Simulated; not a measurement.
Reactions of C2H7AlZn (`[CH3][AlH][Zn][CH3]`).

Gas-phase electronic energies from the program, PBE0-D4/def2-TZVP geometries. CBS: MP2 limit from def2 TZ/QZ plus the TZ coupled-cluster correction, frozen cores. This one scheme is used for every species. DFT in def2-TZVPP. B3LYP here is the variant with VWN-RPA as its local correlation; programs differ in this. def2 core potentials past Kr. For Sb, Se outer-core shells are correlated without core-valence functions, which leaves a few kJ/mol of doubt a bond. Scalar relativity is left out up to krypton. Each species was taken in one conformer, which may not be the lowest. Close contacts that the SMILES don't draw, and that count in the energies: H···Al 1.94 Å in `B[Se][AlH][CH3]`.

```
                                                                               reaction  B3LYP-D4 (eV)  CCSD/CBS(def2) (eV)  PBE0-D4 (eV)  HF/CBS(def2) (eV)  CCSD(T)/CBS(def2) (eV)
                    `[CH3][AlH][Zn][CH3]` + `B[SeH]` → `[CH3][ZnH]` + `B[Se][AlH][CH3]`          -1.00                -1.06         -1.09              -0.81                   -1.12
             `[CH3][AlH][Zn][CH3]` + `C#COC=C` → `C#C[O][AlH][CH3]` + `C=[CH][Zn][CH3]`          -1.89                -1.96         -1.77              -1.95                   -1.95
                `[CH3][AlH][Zn][CH3]` + `COC=N` → `[CH3][Zn][O]C=N` + `[CH3][AlH][CH3]`          -1.13                -1.20         -1.06              -1.13                   -1.21
                     `[CH3][AlH][Zn][CH3]` + `C#CO` → `C#C[O][AlH][CH3]` + `[CH3][ZnH]`          -1.53                -1.47         -1.37              -1.57                   -1.46
`[CH3][AlH][Zn][CH3]` + `CC[SiH2][SbH2]` → `C[CH2][Zn][CH3]` + `[CH3][AlH][SiH2][SbH2]`           0.21                 0.22          0.10               0.60                    0.14
 `[CH3][AlH][Zn][CH3]` + `[SiH3]N[SiH3]` → `[CH3][Zn][N]([SiH3])[SiH3]` + `[CH3][AlH2]`          -0.27                -0.31         -0.20              -0.26                   -0.34
          `[CH3][AlH][Zn][CH3]` + `[NH2][AlH2]` → `[CH3][AlH][NH][AlH2]` + `[CH3][ZnH]`          -0.83                -0.80         -0.73              -0.81                   -0.81
         `[CH3][AlH][Zn][CH3]` + `O[SiH](F)F` → `[CH3][AlH][O][SiH](F)F` + `[CH3][ZnH]`          -1.61                -1.58         -1.45              -1.73                   -1.57
       `[CH3][AlH][Zn][CH3]` + `C=CC(=C)Cl` → `C=[C](Cl)[AlH][CH3]` + `C=[CH][Zn][CH3]`           0.20                 0.15          0.29               0.18                    0.14
                    `[CH3][AlH][Zn][CH3]` + `C[SeH]` → `[CH3][Zn][Se]C` + `[CH3][AlH2]`          -0.84                -0.90         -0.80              -0.96                   -0.90
```

Largest T1 diagnostic: 0.016, for `[CH3][Zn][O]C=N`.

Wall-clock times of runs on species here (5 to 14 atoms): PBE0-D4/def2-TZVPP single point (25 runs), 0.45 to 11 s each on 2 to 4 threads, plus one NVIDIA H100 GPU for one of the runs; B3LYP-D4/def2-TZVPP single point (25 runs), 0.65 to 16 s each on 2 to 4 threads, plus one NVIDIA H100 GPU for one of the runs; PBE0-D4/def2-TZVP relaxation (25 runs), 3.5 s to 1.8 min each on 2 to 4 threads, plus one NVIDIA H100 GPU for 2 of the runs; CCSD(T)/def2-TZVPP single point (18 runs), 2.7 s to 9.4 min each on 2 to 4 threads, plus one NVIDIA H100 GPU for one of the runs; PBE0-D4/def2-TZVP vibrational analysis (19 runs), 10 s to 3.7 min each on 2 to 4 threads, plus one NVIDIA H100 GPU for 2 of the runs. They ran on various AMD EPYC, Arm Neoverse and Intel Xeon processors (where recorded). Some hosts and some GPUs were shared with other jobs. The program was a development build.
